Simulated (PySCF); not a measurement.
# Structure from 2D NMR

Compound of formula C$_{7}$H$_{12}$FNSi. Correlations simulated from computed shifts and the bond graph:

HSQC (one-bond C–H):
```tsv
δH	δC
2.48	43.1
2.21	38.2
2.04	43.1
1.87	38.2
1.73	8.7
1.33	23.8
1.00	8.1
0.79	8.1
```

COSY cross peaks (H two or three bonds apart, from the bond graph; peaks can be absent where the dihedral angle is near 90°):
```tsv
δH	δH
4.26	4.18
4.26	1.73
4.26	1.00
4.26	0.79
4.18	1.73
4.18	1.00
4.18	0.79
2.48	2.04
2.48	1.73
2.21	1.87
2.21	1.00
2.21	0.79
2.04	1.73
1.87	1.00
1.87	0.79
1.00	0.79
```

HMBC (two and three bonds, from the bond graph):
```tsv
δH	δC
4.26	125.2, 43.1, 38.2, 8.7, 8.1
4.18	125.2, 43.1, 38.2, 8.7, 8.1
2.48	125.2, 96.9, 38.2, 23.8, 8.7
2.21	96.9, 43.1, 23.8, 8.1
2.04	125.2, 96.9, 38.2, 23.8, 8.7
1.87	96.9, 43.1, 23.8, 8.1
1.73	125.2, 96.9, 43.1, 8.1
1.33	96.9, 43.1, 38.2
1.00	96.9, 38.2, 8.7
0.79	96.9, 38.2, 8.7
```

Carbons without hydrogens: δ 125.2, 96.9.

- structure optimised with GFN2-xTB
- NMR shieldings at PBE0/pcSseg-1/GIAO
- code: PySCF
- no solvent model, one computed conformer, non-relativistic Hamiltonian, one averaged value for each set of equivalent atoms

Scale: 1H, 13C against TMS (reference shieldings calculated alike).

Exchangeable hydrogens are left out of these lists.

Assemble the structure.

## Answers

SMILES C[C@@]1(F)CC[SiH2][C@H](C#N)C1.

Atoms are numbered as in `[CH3:1][C@@:2]1([F:3])[CH2:4][CH2:5][SiH2:6][C@H:7]([C:8]#[N:9])[CH2:10]1`. Hydrogens are named by the atom that carries them. Ha(C4), Ha(C5), Ha(Si6), Ha(C10) are cis to C8 on the ring; Hb(C4), Hb(C5), Hb(Si6), Hb(C10) are trans to C8 on the ring.

- δC 125.2 is C8, a nitrile carbon.
- δC 96.9 is C2, a fully substituted sp3 carbon bonded to F.
- δC 43.1 is C10, an sp3 CH2 in a ring (δH 2.04, 2.48).
- δC 38.2 is C4, an sp3 CH2 in a ring (δH 2.21, 1.87).
- δC 23.8 is C1, a methyl carbon (δH 1.33).
- δC 8.7 is C7, an sp3 CH bonded to Si, α to a nitrile (δH 1.73).
- δC 8.1 is C5, an sp3 CH2 bonded to Si (δH 1.00, 0.79).
- HMBC from δH 4.26 reaches the proton-free carbon C8.
- HMBC from δH 4.18 reaches the proton-free carbon C8.
- HMBC from δH 2.48 reaches the proton-free carbons C8, C2.
- HMBC from δH 2.21 reaches the proton-free carbon C2.
- COSY links 4.26–4.18, 4.26–1.73, 4.26–1.00, 4.26–0.79, 4.18–1.73, 4.18–1.00.

The shifts were computed for this structure.

Shifts are as computed. Against solution values, carbons near 30 ppm lie about +3 ppm off and those near 130 ppm about +5 ppm. Of 1211 compounds with measured shifts, 218 miss one by over three times the rms of a fit or turn the order of signals round; such compounds aren't used in these exercises.

Run time: the PBE0/pcSseg-1 NMR shielding run behind this (22 atoms in its input) took 60 s of wall time on one thread (processor not recorded).
